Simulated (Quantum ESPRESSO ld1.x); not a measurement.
Task: The mean radii <r> (bohr) of the occupied orbitals of an atom or ion are listed with their occupations. Method: Dirac Kohn-Sham, PW91, spin-unpolarised, spherical densities, point nucleus; computed with ld1.x of Quantum ESPRESSO 7.5.

orbital     occ.      <r>
1s1/2          2  0.01196
2s1/2          2  0.04936
2p1/2          2  0.03948
2p3/2          4  0.05089
3s1/2          2   0.1292
3p1/2          2   0.1208
3p3/2          4   0.1412
3d3/2          4   0.1211
3d5/2          6   0.1270
4s1/2          2   0.2788
4p1/2          2   0.2759
4p3/2          4   0.3148
4d3/2          4   0.3084
4d5/2          6   0.3195
4f5/2          6   0.3022
4f7/2          8   0.3075
5s1/2          2   0.5666
5p1/2          2   0.5839
5p3/2          4   0.6654
5d3/2          4   0.7269
5d5/2          6   0.7545
6s1/2          2    1.240
6p1/2          2    1.372
6p3/2          4    1.620
5f5/2    4.71429    1.048
5f7/2    6.28571    1.080

Name the element and its charge. Open shells, if any, are shared by 2j + 1.

Result: Z = 100, fermium, charge +3: Fm3+ in [Rn] 5f11. The 1s radius gives Z: for a bare nucleus <r> = (2 gamma + 1)/(2Z) with gamma = sqrt(1 - (Z/c)^2), 0.01184 bohr for Z = 100, and screening makes it slightly larger (0.01196 here). The occupations add up to 97, and the charge is Z minus that.

Cost: the run behind this took 1.1 s of wall time on one thread (processor not recorded).
